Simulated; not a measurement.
All-electron atom: Ge19+ in [He] 2s2 2p5 3s2 3p1 4f1 (not the ground configuration).

All-electron calculation, Dirac Kohn-Sham, OLYP, spin-unpolarised, spherical densities, finite nucleus; open shells fill j = l - 1/2 first; Fermi nuclear charge, rms radius 4.0742 fm. Program: a radial shooting solver on a logarithmic mesh with Libxc functionals.

Energy parts (hartree):
total: -1834.69241
kinetic: 1879.92071
electron-nucleus: -4005.13678
Hartree: 343.33932
exchange-correlation: -52.81566

Orbitals (lengths in bohr, moments of r in powers of bohr):
orbital  occ.  eigenvalue (hartree)     <r^2>       <r^4>      <r>
1s1/2       2             -435.8394  0.002967  0.00002263  0.04696
2s1/2       2             -80.69643   0.04922    0.004122   0.2046
2p1/2       2             -75.73529   0.03770    0.002799   0.1758
2p3/2       3             -74.49321   0.03902    0.002975   0.1791
3s1/2       2             -29.45769    0.2992      0.1308   0.5132
3p1/2       1             -27.76235    0.2842      0.1225   0.4968
3p3/2       0             -27.48428    0.2900      0.1273   0.5020
3d3/2       0             -25.02025    0.2313     0.08931   0.4472
3d5/2       0             -24.95914    0.2328     0.09033   0.4488
4s1/2       0             -14.86235     1.099       1.661   0.9892
4p1/2       0             -14.17849     1.103       1.699   0.9874
4p3/2       0             -14.07819     1.120       1.750   0.9950
4f5/2       1             -12.45021    0.8142       1.001   0.8525
4f7/2       0             -12.44249    0.8158       1.004   0.8534
5f5/2       0              -7.91108     2.674       9.931    1.536
5f7/2       0              -7.90732     2.677       9.952    1.537

The highest occupied level is 4f5/2 at -338.79 eV. The configuration is held as typed, so some empty levels lie below it. The density falls to 0.001 e/bohr^3 at r = 1.76 bohr. The electron density at the nucleus is 3.21e+04 e/bohr^3.

Cost: the calculation behind this took 0.1 s of wall time on one thread (processor not recorded).
